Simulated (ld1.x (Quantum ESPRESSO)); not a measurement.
Plane-wave convergence, TM potential for Lr

```json
{"Element": "Lr (Z = 103)", "Generator": "ld1.x (Quantum ESPRESSO) 7.5", "Type": "norm-conserving Troullier–Martins (Kleinman–Bylander form)", "Functional": "LDA (PZ)", "Relativity": "scalar-relativistic", "Frozen core": "[Rn]", "Valence charge": "17", "Reference configuration": "5f13.5 6d0.5 7s2 7p1", "Partial waves": "7s (bound): rc 2.85 bohr; 6d (bound): rc 3.65 bohr; 5f (bound): rc 1.00 bohr; 7p (bound): rc 2.90 bohr", "Local potential": "the p channel", "Core correction": "none"}
```

The pseudo-atom Hamiltonian at the reference potential is diagonalised in spherical Bessel functions j_l(qr) that vanish at 20 bohr, with q² up to the cutoff. All-electron valence levels (Ry): 7s -0.5263, 6d -0.2811, 5f -1.2558, 7p -0.1526.

Problem. How do the lowest levels (Ry) of each channel move with the cutoff, and are there ghosts?

Solution.

| cutoff (Ry) | s #1 | s #2 | s #3 | d #1 | d #2 | f #1 | p #1 | p #2 | Σ f·Δε (mRy) |
| --- | --- | --- | --- | --- | --- | --- | --- | --- | --- |
| 8 | -2.6558 | -0.5223 | -0.0399 | -0.2421 | 0.0316 | 0.0827 | -0.1446 | 0.0262 | 18103.1 |
| 15 | -2.7619 | -0.5260 | -0.0401 | -0.2808 | 0.0300 | 0.0826 | -0.1524 | 0.0238 | 18068.5 |
| 25 | -2.7632 | -0.5262 | -0.0402 | -0.2811 | 0.0300 | 0.0826 | -0.1525 | 0.0238 | 18067.7 |
| 35 | -2.7640 | -0.5263 | -0.0402 | -0.2811 | 0.0300 | 0.0826 | -0.1526 | 0.0238 | 18067.5 |
| 50 | -2.7654 | -0.5263 | -0.0402 | -0.2811 | 0.0300 | 0.0826 | -0.1526 | 0.0238 | 18067.3 |
| 70 | -2.7654 | -0.5263 | -0.0402 | -0.2811 | 0.0300 | 0.0826 | -0.1526 | 0.0238 | 18066.9 |
| 100 | -2.7654 | -0.5263 | -0.0402 | -0.2811 | 0.0300 | -0.5644 | -0.1526 | 0.0238 | 9331.9 |
| 140 | -2.7654 | -0.5263 | -0.0402 | -0.2811 | 0.0300 | -1.1259 | -0.1526 | 0.0238 | 1751.6 |
| 180 | -2.7654 | -0.5263 | -0.0402 | -0.2811 | 0.0300 | -1.2396 | -0.1526 | 0.0238 | 217.4 |
| 260 | -2.7654 | -0.5263 | -0.0402 | -0.2811 | 0.0300 | -1.2555 | -0.1526 | 0.0238 | 1.9 |
| 400 | -2.7654 | -0.5263 | -0.0402 | -0.2811 | 0.0300 | -1.2557 | -0.1526 | 0.0238 | 0.0 |

Result: ghost state, extra bound levels that the all-electron valence spectrum of the same l lacks: s at -37.6 eV (a true bound ghost makes a file unfit for plane-wave use); 10 mRy is reached at 230 Ry and 1 mRy at over 300 Ry.

Its largest configuration-test error is -350 meV.

Run time: the run behind this took 2.4 s on one thread (processor not recorded).
